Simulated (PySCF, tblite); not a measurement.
Isomers of C8H9ClOS. Calculated harmonic vibrations of the isolated species, GFN2-xTB (tblite), most abundant isotopes, no scaling. Against measured fundamentals such values can be off by several per cent, at times by over 20. One conformer each.

Electronic energies: PBE0/pcSseg-1 single points on the GFN2-xTB geometries (PySCF, gas phase).

```tsv
SMILES	electronic energy, lowest = 0 (kJ/mol)
CC(C)c1csc(C(=O)Cl)c1	23.8
Cc1sc(C(=O)Cl)c(C)c1C	0.0
CC(C)c1ccc(C(=O)Cl)s1	22.1
CC(C)c1ccsc1C(=O)Cl	27.6
```

Problem. How do GFN2-xTB zero-point energies change the relative energies?

Solution. 
```csv
SMILES,ZPE (kJ/mol),of it from modes above 1550 cm⁻¹,electronic (kJ/mol),"with ZPE, lowest = 0 (kJ/mol)",lowest mode (cm⁻¹),rings
Cc1sc(C(=O)Cl)c(C)c1C,386.6,183.0,0.0,0.0,47,1
CC(C)c1ccc(C(=O)Cl)s1,390.3,175.1,22.1,25.8,20,1
CC(C)c1csc(C(=O)Cl)c1,390.3,175.1,23.8,27.5,30,1
CC(C)c1ccsc1C(=O)Cl,390.9,175.2,27.6,31.9,28,1
```

The zero-point energies span 4.3 kJ/mol, from `Cc1sc(C(=O)Cl)c(C)c1C` to `CC(C)c1ccsc1C(=O)Cl`. The order is unchanged.

Problem. And how do the electronic energies of GFN2-xTB itself compare?

Solution. `Cc1sc(C(=O)Cl)c(C)c1C` 0.0; `CC(C)c1ccc(C(=O)Cl)s1` 31.9; `CC(C)c1csc(C(=O)Cl)c1` 33.9; `CC(C)c1ccsc1C(=O)Cl` 31.3 kJ/mol, lowest = 0. Against the energies above, taken from the same isomer `Cc1sc(C(=O)Cl)c(C)c1C`, the largest difference is 10.1 kJ/mol.

Wall time of the runs with 20 atoms in the input, where recorded: PBE0/pcSseg-1 NMR shielding in PySCF (4 runs), 53 to 87 s each. They ran on one thread of various Arm Neoverse and Intel Xeon processors (where recorded). Some hosts were shared with other jobs, which can slow a run.
